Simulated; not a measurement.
Reaction (ligand exchange at the Si–C bond): `C[CH]([SiH3])[SnH3]` + `C[O][AlH][SH]` → `C[O][AlH][S][SiH3]` + `C[CH2][SnH3]`

Calculated with an electronic-structure code (gas phase, PBE0-D4/def2-TZVP geometries, no zero-point term in ΔE). CBS: MP2 limit from def2 TZ/QZ plus the TZ coupled-cluster correction, frozen cores. Functionals use def2-TZVPP. Elements past krypton have def2 core potentials. For Sn outer-core shells are correlated without core-valence functions, which leaves a few kJ/mol of doubt a bond. One conformer a species, not always the lowest.

Q: Is it downhill or uphill in electronic energy at CCSD(T)/CBS, and by how much? (Estimate.)

A: The calculation gave: Downhill: ΔE = -0.61 eV.

Q: What do these levels give: r2SCAN-D4, PBE0-D4, B2PLYP, PBE, r2SCAN, HF/def2-TZVPP, MP2/def2-TZVPP, SCS-MP2/def2-TZVPP, CCSD/def2-TZVPP, CCSD(T)/def2-TZVPP, HF/CBS(def2), MP2/CBS(def2)? (Best estimate.)

A: the program gave: r2SCAN-D4 -0.66, PBE0-D4 -0.65, B2PLYP -0.64, PBE -0.64, r2SCAN -0.66, HF/def2-TZVPP -0.72, MP2/def2-TZVPP -0.61, SCS-MP2/def2-TZVPP -0.62, CCSD/def2-TZVPP -0.60, CCSD(T)/def2-TZVPP -0.59, HF/CBS(def2) -0.72, MP2/CBS(def2) -0.63 eV.

Largest T1 diagnostic among the species: 0.012.

In def2-TZVPP, CCSD(T) changes the Hartree–Fock value by +0.13 eV (the triples alone add +0.01 eV) and MP2 changes it by +0.11 eV.

Wall times of runs on species here (9 to 14 atoms): PBE0-D4/def2-TZVPP single point (4 runs), 1.4 to 4.3 s each on 2 to 4 threads, plus one NVIDIA H100 GPU for one of the runs; PBE0-D4/def2-TZVP vibrational analysis (2 runs), 54 to 83 s each on 2 to 4 threads. They ran on various AMD EPYC and Arm Neoverse processors (where recorded). Some hosts and some GPUs were shared, so the times are rough. The program was a development build.
